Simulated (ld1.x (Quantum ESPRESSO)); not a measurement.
**Rb (Z = 37): excitation energies, all-electron against TM**

```json
{
 "Element": "Rb",
 "Generator": "ld1.x (Quantum ESPRESSO) 7.5",
 "Type": "norm-conserving Troullier–Martins (Kleinman–Bylander form)",
 "Functional": "PBE",
 "Relativity": "scalar-relativistic",
 "Frozen core": "[Ar] 3d10",
 "Valence charge": "9",
 "Reference configuration": "4s2 4p6 4d0 5s0 5p0 (charge +1)",
 "Partial waves": "4s (bound): rc 2.35 bohr; 4p (bound): rc 1.65 bohr; 4d (bound, empty): rc 2.90 bohr",
 "Local potential": "the d channel",
 "Core correction": "none"
}
```

Energies are relative to the spin-unpolarised reference configuration 4s2 4p6 4d0 5s0 5p0; without spin polarisation the order of configurations can differ from experiment.

| valence configuration | charge | ΔE all-electron (eV) | error AE − PS (meV) |
| --- | --- | --- | --- |
| 4s2 4p6 4d0 5s1 5p0 | 0 | -4.154 | +68 |
| 4s2 4p6 4d0 5s0.5 5p0 | +0.5 | -2.576 | +48 |
| 4s2 4p6 4d0 5s0 5p1 | 0 | -2.634 | -4.6 |
| 4s1 4p6 4d0 5s1 5p0 | +1 | 33.581 | +186 |
| 4s2 4p6 4d0.5 5s0.5 5p0 | 0 | -3.037 | +40 |
| 4s2 4p6 4d1 5s0 5p0 | 0 | -1.914 | 0.0 |
| 4s2 4p5 4d0 5s1 5p0 | +1 | 16.986 | +255 |

Levels in the configuration 4s2 4p6 4d0 5s0 5p1:

```json
{"level": "4s", "all-electron (eV)": "-33.334", "pseudo (eV)": "-33.344"}
{"level": "4p", "all-electron (eV)": "-17.375", "pseudo (eV)": "-17.386"}
{"level": "5p", "all-electron (eV)": "-1.345", "pseudo (eV)": "-1.344"}
```

Cost: the run behind this took 1.9 s (wall time) on one thread (processor not recorded).
